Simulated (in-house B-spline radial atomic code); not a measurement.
Inner levels of moscovium as electrons are removed. A shift is the extra binding of the orbital against the neutral atom ([Rn] 5f14 6d10 7s2 7p1/2(2) 7p3/2(1)). The density at the nucleus is averaged over the nuclear charge. Computed with an all-electron radial atomic-structure program (B-spline basis): Dirac-Hartree-Fock, jj configuration that fills j = l - 1/2 first, finite nuclei.

For ions that NIST doesn't list, the configuration is carried over from the isoelectronic series.

A number in brackets counts the electrons of a j subshell.

| ion | configuration | shift of 2p3/2 (eV) | shift of 1s1/2 (eV) | shift of 2p1/2 (eV) | radius of 2p3/2 (bohr) | radius of 1s1/2 (bohr) | radius of 2p1/2 (bohr) | Σ<r²> (bohr²) | change of density at nucleus (bohr⁻³) |
| --- | --- | --- | --- | --- | --- | --- | --- | --- | --- |
| Mc66+ | [Kr] 4d10 4f5/2(3) | 3730.09 | 3760.53 | 3739.45 | 0.043236 | 0.0093169 | 0.029326 | 1.4947 | -129515 |
| Mc67+ | [Kr] 4d10 4f5/2(2) | 3861.09 | 3888.87 | 3869.45 | 0.043237 | 0.0093169 | 0.029327 | 1.4324 | -124353 |
| Mc68+ | [Kr] 4d10 4f5/2(1) | 3993.56 | 4018.65 | 4000.91 | 0.043239 | 0.009317 | 0.029327 | 1.3715 | -119085 |
| Mc69+ | [Kr] 4d10 | 4127.51 | 4149.86 | 4133.83 | 0.04324 | 0.009317 | 0.029328 | 1.312 | -113712 |
| Mc70+ | [Kr] 4d3/2(4) 4d5/2(5) | 4262.09 | 4287.73 | 4271.8 | 0.043233 | 0.009317 | 0.029327 | 1.2411 | -106966 |
| Mc71+ | [Kr] 4d3/2(4) 4d5/2(4) | 4397.8 | 4426.81 | 4410.96 | 0.043225 | 0.009317 | 0.029325 | 1.1714 | -100126 |
| Mc72+ | [Kr] 4d3/2(4) 4d5/2(3) | 4534.62 | 4567.11 | 4551.33 | 0.043218 | 0.0093171 | 0.029323 | 1.1027 | -93190.6 |
| Mc73+ | [Kr] 4d3/2(4) 4d5/2(2) | 4672.57 | 4708.61 | 4692.88 | 0.04321 | 0.0093171 | 0.029321 | 1.0352 | -86163 |
| Mc74+ | [Kr] 4d3/2(4) 4d5/2(1) | 4811.64 | 4851.32 | 4835.63 | 0.043202 | 0.0093171 | 0.029319 | 0.96866 | -79039.5 |
| Mc75+ | [Kr] 4d3/2(4) | 4951.82 | 4995.25 | 4979.57 | 0.043194 | 0.0093171 | 0.029317 | 0.90319 | -71821.9 |
| Mc76+ | [Kr] 4d3/2(3) | 5101.19 | 5148.57 | 5129.55 | 0.043185 | 0.0093172 | 0.029312 | 0.84257 | -63523.3 |
| Mc77+ | [Kr] 4d3/2(2) | 5251.78 | 5303.21 | 5280.77 | 0.043175 | 0.0093172 | 0.029307 | 0.7829 | -55118.3 |
| Mc78+ | [Kr] 4d3/2(1) | 5403.6 | 5459.19 | 5433.23 | 0.043166 | 0.0093172 | 0.029302 | 0.72417 | -46604.5 |
| Mc79+ | [Ar] 3d10 4s2 4p6 | 5556.63 | 5616.5 | 5586.94 | 0.043156 | 0.0093172 | 0.029297 | 0.66635 | -37983.9 |
| Mc80+ | [Ar] 3d10 4s2 4p1/2(2) 4p3/2(3) | 5700.64 | 5776.32 | 5738.72 | 0.043149 | 0.009317 | 0.029291 | 0.60347 | -27959.1 |
| Mc81+ | [Ar] 3d10 4s2 4p1/2(2) 4p3/2(2) | 5845.56 | 5937.29 | 5891.54 | 0.043141 | 0.0093168 | 0.029285 | 0.54136 | -17827.7 |
| Mc82+ | [Ar] 3d10 4s2 4p1/2(2) 4p3/2(1) | 5991.41 | 6099.43 | 6045.39 | 0.043132 | 0.0093166 | 0.029278 | 0.47999 | -7593.4 |

Run times: 18 timed runs behind this took 0.32 to 1.8 s of wall time each (median 0.53 s), on one thread (processor not recorded).
